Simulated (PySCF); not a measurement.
## Löwdin shares of the frontier orbitals

C6H8O.
Numbering: `[CH:1]#[C:2]/[CH:3]=[CH:4]\[CH2:5][CH2:6][OH:7]` (hydrogens: H8 on C1; H9 on C3; H10 on C4; H11, H12 on C5; H13, H14 on C6; H15 on O7)

Cartesian coordinates in Å at the GFN2-xTB level; atoms count from 1:
```xyz
15
C6H8O angstrom
C      2.6184   -0.1158    0.9282
C      1.9065    0.4754    0.1621
C      1.0741    1.1918   -0.7242
C     -0.0264    0.6879   -1.2839
C     -0.5573   -0.6835   -1.0183
C     -1.7155   -0.6209   -0.0078
O     -1.2810   -0.3161    1.2926
H      3.2415   -0.6362    1.5925
H      1.3919    2.2047   -0.9393
H     -0.6179    1.3089   -1.9433
H     -0.9275   -1.1252   -1.9453
H      0.2279   -1.3196   -0.6057
H     -2.2039   -1.5955    0.0649
H     -2.4591    0.1174   -0.3475
H     -0.6761    0.4347    1.2474
```

Computed with TDDFT wB97X-D/def2-SVPD, vertical, gas phase, core orbitals frozen in the response (PySCF 2.14.0, density-fitted response routines).

Kohn–Sham orbitals with the atoms that hold most of them (Löwdin shares over 4%, at most four atoms; ? is withheld):

| orbital | ε (eV) | atoms |
| --- | --- | --- |
| HOMO-3 | -11.35 | O7 36%, C6 18%, C5 12%, H13 8% |
| HOMO-2 | -10.18 | C1 30%, C2 29%, O7 18%, C3 6% |
| HOMO-1 | -9.84 | ? |
| HOMO | -8.88 | C1 23%, C4 20%, C2 18%, C3 18% |
| LUMO | ? | ? |
| LUMO+1 | 2.22 | C3 16%, C4 13%, C1 13%, C2 10% |
| LUMO+2 | 2.64 | C1 35%, C2 15%, H8 10%, O7 9% |

Task: Give the leading atoms of the LUMO.

Result: C4 (bonded to 2 C and H) 28%; C3 (bonded to 2 C and H) 21%; C1 (bonded to C and H) 16%; C2 (bonded to 2 C) 14%.

Task: Which atoms hold the HOMO-1, and with what shares?

Result: O7 (bonded to C and H) 41%; C1 (bonded to C and H) 14%; C2 (bonded to 2 C) 13%; C6 (bonded to C, O and 2 H) 10%. By element: oxygen 41%, carbon 37% or more.

Task: What is the LUMO energy, and the HOMO–LUMO gap?

Result: ε(LUMO) = 0.71 eV; the gap is 9.59 eV (0.3525 hartree).

Task: The HOMO–LUMO gap is 9.59 eV. Where does the response calculation put the lowest singlet, and from which orbitals?

Result: S1 is at 5.51 eV (f = 0.092), 4.08 eV below the gap, made of HOMO→LUMO (37%), HOMO-2→LUMO (34%), HOMO-1→LUMO (22%). 

Next come S2 at 5.66 eV (f 0.195), HOMO→LUMO (51%), HOMO-2→LUMO (23%), HOMO-1→LUMO (16%); S3 at 6.29 eV (f 0.0008), HOMO→LUMO+1 (40%), HOMO→LUMO+2 (27%); S4 at 6.59 eV (f 0.0061), HOMO-1→LUMO (54%), HOMO-2→LUMO (38%); S5 at 7.13 eV (f 0.0026), HOMO→LUMO+1 (46%), HOMO→LUMO+2 (37%).

Time: 27 s of wall time. Hardware: x86-64 server, one thread (shared host).

One conformer stands for the species.
